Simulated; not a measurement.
Reaction R1 → P1, each structure at its B3LYP-D3(BJ)/def2-TZVP stationary point, reached from a drawn start; harmonic modes at that level show minima.
R1, H2O3S (SMILES O=S(O)O) (charge 0, multiplicity 1, Z-matrix in Å and degrees):
```
S
O 1 1.4570
O 1 1.6316 2 105.73
H 3 0.9733 1 108.75 2 -20.93
O 1 1.6316 2 105.73 4 -97.43
H 5 0.9733 1 108.75 2 20.93
```
P1, H2O3S (SMILES O=[SH](=O)O) (charge 0, multiplicity 1, Z-matrix in Å and degrees):
```
S
O 1 1.4218
O 1 1.4304 2 123.27
O 1 1.5990 2 107.38 3 -126.85
H 4 0.9699 1 109.02 2 146.37
H 1 1.3506 2 107.85 4 -105.87
```

P less R. No zero-point or thermal terms. One arrangement of each flexible species, with no search for the lowest.

Cores are frozen in the correlated methods.

The values were computed with an electronic-structure code (Gaussian basis) for Hartree–Fock, density functionals and correlated methods. Each number belongs to the level named beside it.

Question: What is the computed reaction energy (CCSD(T)/aug-cc-pV(T+d)Z)?

Answer: 31 kJ/mol

Question: Predict the reaction energy from MP2/aug-cc-pV(Q+d)Z.

Answer: 14 kJ/mol

Question: What is the computed reaction energy (SVWN5/def2-TZVPPD)?

Answer: 29 kJ/mol

The program is a first-principles code.
